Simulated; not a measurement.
Reactions of `O[SiH](S)CCl`.

Isolated molecules relaxed with PBE0-D4/def2-TZVP; ΔE leaves out vibrations. CCSD(T)/CBS is the MP2 limit (def2-TZVPP, def2-QZVPP) plus CCSD(T) − MP2 in def2-TZVPP, frozen cores. This one scheme is used for every species. DFT in def2-TZVPP. def2 core potentials past Kr. For I outer-core shells are correlated without core-valence functions, which leaves a few kJ/mol of doubt a bond. One conformer a species, not always the lowest.

```csv
reaction,CCSD(T)/CBS(def2) (kcal/mol)
`O[SiH](S)CCl` + HI → `ClCI` + `O[SiH2]S`,13.2
`O[SiH](S)CCl` + `N[SiH2]C(F)[SiH3]` → `N[SiH2][SiH](O)S` + `FC([SiH3])CCl`,?
`O[SiH](S)CCl` + H–F → `O[SiH](F)S` + `CCl`,-35.8
`O[SiH](S)CCl` + `FBS` → `O[SiH](F)CCl` + `SBS`,-8.7
```

Fill in the missing values. (Estimate.)

The program gave: `O[SiH](S)CCl` + `N[SiH2]C(F)[SiH3]` → `N[SiH2][SiH](O)S` + `FC([SiH3])CCl`: +7.6 kcal/mol.

Largest T1 diagnostic: 0.014, for `SBS`.

Wall times of runs on species here: CCSD(T)/def2-TZVPP single point (13 runs), 0.25 s to 4.6 min each. They ran on 2 to 4 threads of various AMD EPYC and Arm Neoverse processors (where recorded). Some shared hosts; development build.
